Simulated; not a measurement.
# Ligand exchange: C2H11NSi3 + MgH(OH) → C2H10OSi3 + MgH(NH2)

Species: C2H11NSi3 `C=C[Si](N)([SiH3])[SiH3]`, singlet; MgH(OH), singlet; C2H10OSi3 `C=C[Si](O)([SiH3])[SiH3]`, singlet; MgH(NH2), singlet. The partners trade NH2 for OH: Si–NH2 and Mg–OH bonds give way to Si–OH and Mg–NH2.

Shapes, held fixed at every level: PBE0-D4/def2-TZVP. Flexible molecules stand in one conformer, not always the lowest. Programs: an electronic-structure code. Electronic energies: no zero-point or thermal term.

Q: Estimate ΔE of this reaction.

A: The highest level, CCSD(T)/def2-TZVPP, gives ΔE = +24.8 kJ/mol; the levels span +24.8 to +41.8. The column of differences is taken from that level and isn't an error. No measured value is set beside it here. Outer-core shells of Mg are correlated, in sets that cover them unevenly.

```tsv
level	kind	ΔE (kJ/mol)	less CCSD(T)/def2-TZVPP
HF/def2-TZVPP	Hartree–Fock	+24.8	0.0
PBE0-D4/def2-TZVPP	global hybrid	+28.1	+3.3
wB97X-V/def2-TZVPP	range-separated hybrid	+28.1	+3.3
MP2/def2-SVP	perturbation theory	+41.8	+17.0
CCSD(T)/def2-SVP	coupled cluster or CI	+38.6	+13.8
CCSD/def2-SVP	coupled cluster or CI	+39.3	+14.5
CCSD(T)/def2-TZVPP	coupled cluster or CI	+24.8	0.0
```

Run times: 19 timed runs behind this (inputs of 4 to 17 atoms) needed 0.25 s to 2.3 min of wall time each (median 2.2 s), on 2 to 4 threads of Arm Neoverse V1 (where recorded), plus one NVIDIA H100 GPU for 9 of the runs. Some hosts and some GPUs were shared, and the program was a development build.
